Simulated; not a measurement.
Harmonic frequencies (cm⁻¹) at PBE0-D4/def2-TZVP from the program: 140, 194, 204, 378, 428, 496, 631, 658, 814, 824, 929, 935, 968, 1001, 1069, 1220, 1309, 1359, 1642, 1702, 2191, 2201, 2205, 3134, 3160, 3612, 3728.

Each molecule was computed in one conformer, which needn't be the lowest.

(1) Which molecule is it?
A. `N/C=C/[SiH3]`
B. `C=C[SiH2]N`
C. `C/C=N\[SiH3]`
D. `C1C[SiH2]N1`

Results:

(1) A.

Wall-clock times of runs on species here: PBE0-D4/def2-TZVP vibrational analysis (4 runs), 2.4 to 5.3 min each. They ran on 2 threads of various Arm Neoverse and Intel Xeon processors (where recorded). Some shared hosts; development build.
